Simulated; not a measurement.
Species: Bk3+. Configuration: [Rn] 5f5 6d1 7s2 (not the ground configuration).

All-electron calculation, scalar-relativistic Kohn-Sham, r2SCAN, spin-unpolarised, spherical densities, finite nucleus; meta-GGA in the generalised Kohn-Sham scheme; Fermi nuclear charge, rms radius 5.82 fm (estimated from 0.836 A^(1/3) + 0.57 fm). Program: a radial shooting solver on a logarithmic mesh with Libxc functionals.

Energy parts (eV):
total: -872089.71
kinetic: 1048938.12
electron-nucleus: -2224305.37
Hartree: 317364.90
exchange-correlation: -14087.36

Orbitals (lengths in bohr, moments of r in powers of bohr; r(max) is where P^2 peaks):
orbital  occ.  eigenvalue (eV)    r(max)   <1/r>      <r>
1s          2        -132253.7  0.007358   135.3  0.01260
2s          2        -25324.68   0.04442   31.95  0.05283
2p          6        -20641.14   0.03857   25.86  0.05000
3s          2        -6558.304    0.1261   11.73   0.1364
3p          6        -5270.245    0.1302   10.03   0.1419
3d         10        -4238.137    0.1069   9.234   0.1295
4s          2        -1770.072    0.2802   5.128   0.2937
4p          6        -1348.864    0.3018   4.455   0.3184
4d         10        -953.9183    0.3045   4.019   0.3296
4f         14        -547.7650    0.2623   3.677   0.3214
5s          2        -443.0536    0.5750   2.347   0.6017
5p          6        -309.4050    0.6399   2.018   0.6773
5d         10        -174.9359    0.7136   1.704   0.7796
6s          2         -99.0168     1.187   1.046    1.274
6p          6         -63.7077     1.397  0.8501    1.531
5f          5         -49.7939    0.8631   1.234    1.056
6d          1         -30.6325     1.817  0.6098    2.095
7s          2         -28.2657     2.630  0.4528    2.816

The highest occupied level is 7s at -28.266 eV. Summed over all electrons, <r^2> = 63.43 bohr^2, which gives a Langevin (diamagnetic) susceptibility term of -50.2 x 10^-6 cm^3/mol. The density falls to 0.001 e/bohr^3 at r = 4.27 bohr.

Timing: the run behind this took 0.15 s (wall time) on one thread (processor not recorded).
